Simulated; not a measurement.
AlCSNCl₂⁺, that is AlCl2(NCS) with one electron fewer. The state is a doublet with charge 1. Geometry PBE-D4/def2-SVP, that of the neutral singlet; atoms count from 1.

```csv
atom,x (Å),y (Å),z (Å)
Al1,0.6727,0.9538,0.3217
Cl2,2.4846,1.3134,-0.6549
Cl3,0.0070,2.2186,1.8459
N4,-0.3128,-0.4430,-0.1492
C5,-0.9868,-1.3989,-0.4717
S6,-1.8648,-2.6439,-0.8918
```

(1) Estimate the Mulliken populations from the PBE0/def2-TZVP orbitals of the program.

(2) Where does the spin sit?

(3) And the Mayer bond orders between heavy atoms (over 0.3)?

Results:

(1) 
```tsv
atom	charge (e)	spin (α − β)
Al1	0.58	-0.02
Cl2	-0.08	0.05
Cl3	-0.08	0.05
N4	-0.04	0.37
C5	0.27	-0.20
S6	0.34	0.74
```
Mulliken values depend strongly on the basis.

(2) Summed by element: Al -0.02, Cl 0.11, N 0.37, C -0.20, S 0.74, of 1 unpaired in all. Largest on single atoms: S6 0.74, N4 0.37, C5 -0.20.

(3) Al1–Cl2 1.35 (2.09 Å); Al1–Cl3 1.35 (2.09 Å); Al1–N4 0.94 (1.77 Å); N4–C5 2.02 (1.21 Å); C5–S6 1.77 (1.58 Å).
